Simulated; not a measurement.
Removal energies from the flerovium ion Fl5+, [Rn] 5f14 6d(3/2: 4, 5/2: 5), by Delta-SCF beside the eigenvalue of the level emptied. All-electron calculation, Dirac Kohn-Sham, relativistic LDA (MacDonald-Vosko exchange, VWN5 correlation), spin-unpolarised, spherical densities, finite nucleus; Fermi nuclear charge, rms radius of each element as measured or else 0.836 A^(1/3) + 0.57 fm. Program: a radial shooting solver on a logarithmic mesh with Libxc functionals. Sub-shells are occupied by j as written (lower j first in brackets).

removed from                              final configuration  Delta-SCF (eV)  -eigenvalue (eV)
6d5/2                            [Rn] 5f14 6d(3/2: 4, 5/2: 4)          75.550            68.319
6d3/2                            [Rn] 5f14 6d(3/2: 3, 5/2: 5)          80.802            73.283
6p3/2         [Hg] 5f14 6p(1/2: 2, 3/2: 3) 6d(3/2: 4, 5/2: 5)          130.55            121.98
5f7/2              [Rn] 5f(5/2: 6, 7/2: 7) 6d(3/2: 4, 5/2: 5)          162.36            150.33

Run times: 5 timed runs behind this took 0.2 to 0.25 s of wall time each (median 0.23 s), on one thread (processor not recorded).
